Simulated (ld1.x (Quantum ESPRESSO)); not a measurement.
# magnesium (Mg) TM: all-electron and pseudo phase curves

ld1.x (Quantum ESPRESSO) 7.5 input, shortened:

```
&input
   title='Mg', zed=12., rel=1, dft='PBESOL', iswitch=3,
   config='[Ne] 3s2 3p0 3d-2'
 /
 &inputp
   pseudotype=2, tm=.true., lloc=0,
   nlcc=.true., new_core_ps=.true., rcore=0.80
 /
3
2P  2  1   6.00   0.00  1.05  1.05  0.0
3D  3  2  -2.00   0.40  0.80  0.80  0.0
2S  1  0   2.00   0.00  0.90  0.90  0.0
 &test
   configts(1)='2s2 2p6 3s2 3p0'
 /
```

Occupied shells without a wave of their own: 3s. They enter only through the test configuration that unscreens the potential, and ld1.x also counts them in the model core charge.

The phase is arctan(r·u′/u) with u = r·R(r), unwrapped; energies in Ry, scanned from -8 to 5 Ry. A pole is an energy at which the radial function vanishes at the test radius. The pseudo phase is shifted by a multiple of π to meet the all-electron one at the reference energy, and phase errors are pseudo minus all-electron; the curves can meet again beyond the range given. Levels narrower than the energy grid can be missing from the lists of poles.

| channel | radius (bohr) | reference energy (Ry) | poles, all-electron | poles, pseudo | unbroken range about the reference energy with phases within 0.05 rad | phase error 1 Ry above the reference energy (rad) |
| --- | --- | --- | --- | --- | --- | --- |
| s | 1.14 | -5.85 | -3.97 | -3.99 | below 3.8 | -0.001 |
| p | 1.14 | -3.42 | -1.77 | -1.77 | the whole range | +0.000 |
| d | 1.14 | 0.40 | none | none | the whole range | +0.000 |

Note: ghost state, extra bound levels that the all-electron valence spectrum of the same l lacks: d at -726.7 eV. A true bound ghost makes a file unfit for plane-wave use. ld1.x takes every shell without a wave as core, so the model core holds the 3s electrons as well and exchange and correlation see them twice. This cancels in the reference configuration, but the file is broken for other ones, and its errors say nothing about a proper core correction.

Phases in the p channel:

| E (Ry) | all-electron | pseudo |
| --- | --- | --- |
| -8.00 | 1.167 | 1.167 |
| -7.52 | 1.138 | 1.138 |
| -7.04 | 1.101 | 1.101 |
| -6.56 | 1.052 | 1.052 |
| -6.08 | 0.983 | 0.983 |
| -5.60 | 0.880 | 0.880 |
| -5.12 | 0.707 | 0.707 |
| -4.64 | 0.388 | 0.388 |
| -4.16 | -0.180 | -0.180 |
| -3.68 | -0.799 | -0.799 |
| -3.20 | -1.173 | -1.173 |
| -2.72 | -1.374 | -1.373 |
| -2.24 | -1.493 | -1.492 |
| -1.76 | -1.572 | -1.572 |
| -1.28 | -1.630 | -1.629 |
| -0.80 | -1.675 | -1.675 |
| -0.32 | -1.713 | -1.712 |
| 0.16 | -1.746 | -1.745 |
| 0.64 | -1.777 | -1.775 |
| 1.12 | -1.806 | -1.804 |
| 1.60 | -1.835 | -1.831 |
| 2.08 | -1.864 | -1.860 |
| 2.56 | -1.894 | -1.889 |
| 3.04 | -1.927 | -1.920 |
| 3.52 | -1.962 | -1.954 |
| 4.00 | -2.002 | -1.991 |
| 4.48 | -2.047 | -2.034 |
| 4.96 | -2.101 | -2.082 |

The run behind this took 0.93 s (wall time) on one thread (processor not recorded).
